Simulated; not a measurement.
`C=CCOC(F)(F)F` and `FCCOC(F)(F)F` differ in one atom or group.

PBE0-D4/def2-TZVP geometries, multiplicity 1. Each molecule was computed in one conformer, which needn't be the lowest.

```json
{"property": "size of the dipole moment (PBE/def2-TZVPP) / D", "`C=CCOC(F)(F)F`": "2.41"}
{"property": "HOMO energy (B3LYP/def2-TZVPP) / eV", "`C=CCOC(F)(F)F`": "-7.94"}
{"property": "HOMO–LUMO gap (B3LYP/def2-TZVPP) / eV", "`C=CCOC(F)(F)F`": "7.34"}
{"property": "HOMO–LUMO gap (PBE/def2-TZVPP) / eV", "`C=CCOC(F)(F)F`": "5.60"}
{"property": "size of the dipole moment (ωB97M-V/def2-TZVPP) / D", "`C=CCOC(F)(F)F`": "2.56"}
{"property": "HOMO–LUMO gap (ωB97M-V/def2-TZVPP) / eV", "`C=CCOC(F)(F)F`": "12.24"}
```

Give the same properties after the change, and the shifts. (Estimate.)

Computed: 
```tsv
property	`FCCOC(F)(F)F`	shift
size of the dipole moment (PBE/def2-TZVPP) / D	0.74	-1.67
HOMO energy (B3LYP/def2-TZVPP) / eV	-9.23	-1.29
HOMO–LUMO gap (B3LYP/def2-TZVPP) / eV	10.13	2.79
HOMO–LUMO gap (PBE/def2-TZVPP) / eV	7.86	2.26
size of the dipole moment (ωB97M-V/def2-TZVPP) / D	0.76	-1.80
HOMO–LUMO gap (ωB97M-V/def2-TZVPP) / eV	14.73	2.49
```

With PBE0 the HOMO falls by 1.28 eV and the LUMO rises by 1.60 eV, so the gap widens by about 2.88 eV. PBE moves the HOMO by -0.72 eV and ωB97M-V by -1.43 eV. Dipoles are sizes alone; their direction can turn.

B3LYP here is the variant with VWN-RPA as its local correlation; programs differ in this.

Positive LUMOs are unbound, so they and the gaps depend on the basis.

Wall times of runs on species here (12 to 13 atoms): PBE0-D4/def2-TZVPP single point (2 runs), 3.3 to 3.7 s each; wB97M-V/def2-TZVPP single point (2 runs), 4.8 to 7 s each; PBE0-D4/def2-TZVP relaxation (2 runs), 31 to 36 s each. They ran on one NVIDIA H100 GPU, with 2 threads of AMD EPYC 7R13. The hosts and some GPUs were shared with other jobs. The program was a development build.
